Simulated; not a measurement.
Species: neutral meitnerium. Configuration: [Rn] 5f14 6d7.5 7s1.5 (fractional occupations, a model configuration).

All-electron calculation, scalar-relativistic Kohn-Sham, PBEsol, spin-polarised, spherical densities, finite nucleus; open shells are filled with parallel spins first (spin-orbit coupling, left out, can overturn this in heavy ions); Fermi nuclear charge, rms radius 6.02 fm (estimated from 0.836 A^(1/3) + 0.57 fm). Program: a radial shooting solver on a logarithmic mesh with Libxc functionals.

Energy parts (Ry):
| part | energy |
|---|---|
| total | -87159.2283 |
| kinetic | 112711.8453 |
| electron-nucleus | -229948.7337 |
| Hartree | 31354.0231 |
| exchange-correlation | -1276.3630 |

Orbitals (lengths in bohr, moments of r in powers of bohr; <r^-3> diverges for s and p1/2):
orbital  occ.  eigenvalue (Ry)  <r^-3>   <1/r>       <r^4>
1s up       1        -13113.20       -   174.4   7.411e-08
1s down     1        -13113.20       -   174.4   7.411e-08
2s up       1        -2633.550       -   41.20   9.196e-06
2s down     1        -2633.545       -   41.20   9.196e-06
2p up       3        -2017.548  101800   30.22  0.00001058
2p down     3        -2017.544  101800   30.22  0.00001058
3s up       1        -699.9591       -   14.79   0.0003260
3s down     1        -699.9568       -   14.79   0.0003260
3p up       3        -534.8989   26460   11.81   0.0004642
3p down     3        -534.8966   26460   11.81   0.0004642
3d up       5        -428.5763    2420   10.68   0.0003716
3d down     5        -428.5726    2420   10.68   0.0003716
4s up       1        -196.3165       -   6.477    0.006126
4s down     1        -196.3120       -   6.477    0.006126
4p up       3        -142.8346    7583   5.344    0.009653
4p down     3        -142.8305    7583   5.344    0.009653
4d up       5        -102.3540   651.3   4.792     0.01175
4d down     5        -102.3491   651.3   4.792     0.01175
4f up       7        -63.89022   152.6   4.439     0.01092
4f down     7        -63.88559   152.6   4.439     0.01092
5s up       1        -49.10918       -   3.056     0.09091
5s down     1        -49.09909       -   3.056     0.09092
5p up       3        -31.45033    2118   2.523      0.1633
5p down     3        -31.44123    2117   2.523      0.1633
5d up       5        -16.92648   158.4   2.145      0.2889
5d down     5        -16.91702   158.4   2.146      0.2884
6s up       1         -8.19711       -   1.356       1.761
6s down     1         -8.15598       -   1.360       1.739
6p up       3         -3.70569   383.3   1.036       4.747
6p down     3         -3.62743   389.2   1.042       4.655
5f up       7         -3.62004   25.24   1.677      0.8790
5f down     7         -3.59999   25.35   1.681      0.8614
7s up       1         -0.62040       -  0.4731       104.0
7s down   0.5         -0.52317       -  0.4604       121.7
6d up       5         -0.44977   13.55  0.6515       42.54
6d down   2.5         -0.34097   13.49  0.6467       50.02

The highest occupied level is 6d down at -4.639 eV. The spin density at the nucleus is 533.1 e/bohr^3 (1s 1.3, 2s -4.2, 3s 1.8, 4s 2.5, 5s 0.4, 6s -73.4, 7s 604.7). Summed over all electrons, <r^2> = 81.08 bohr^2, which gives a Langevin (diamagnetic) susceptibility term of -64.2 x 10^-6 cm^3/mol. The density falls to 0.001 e/bohr^3 at r = 4.51 bohr. Spin moment in Bohr magnetons: 3. The electron density at the nucleus is 3.07e+07 e/bohr^3 (large components only).

The calculation behind this took 0.39 s of wall time on one thread (processor not recorded).
